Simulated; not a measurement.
Trial structure: [GaBr2]+, multiplicity 1.

```xyz
3

Ga     0.0169     0.0016    -0.0017
Br    -0.1684     1.7967    -1.4326
Br     0.1515    -1.7983     1.4344
```
Charge +1, spin multiplicity 1.

Task: Describe the outcome of relaxing it with PBE0/def2-TZVP, unrestricted.

Result: After 4 energy evaluations the energy has fallen by 0.293 eV and the intended bonds are there, in a shape that is linear. The end point (D∞h): minimum.

Final geometry:
```xyz
3

Ga     0.0008     0.0000     0.0000
Br    -0.1508     1.6904    -1.3481
Br     0.1500    -1.6905     1.3482
```

No other multiplicity that converged ends lower. At the end point <S²> = 0.00. Bonds are judged by distance (1.2 times the sum of covalent radii, 1.32 for bridging hydrogen, 1.5 where pieces are held stiffly; atoms across a flat four-ring of two O, N, S or halogen bridges, and doubly bridged s-block atoms, are not joined).
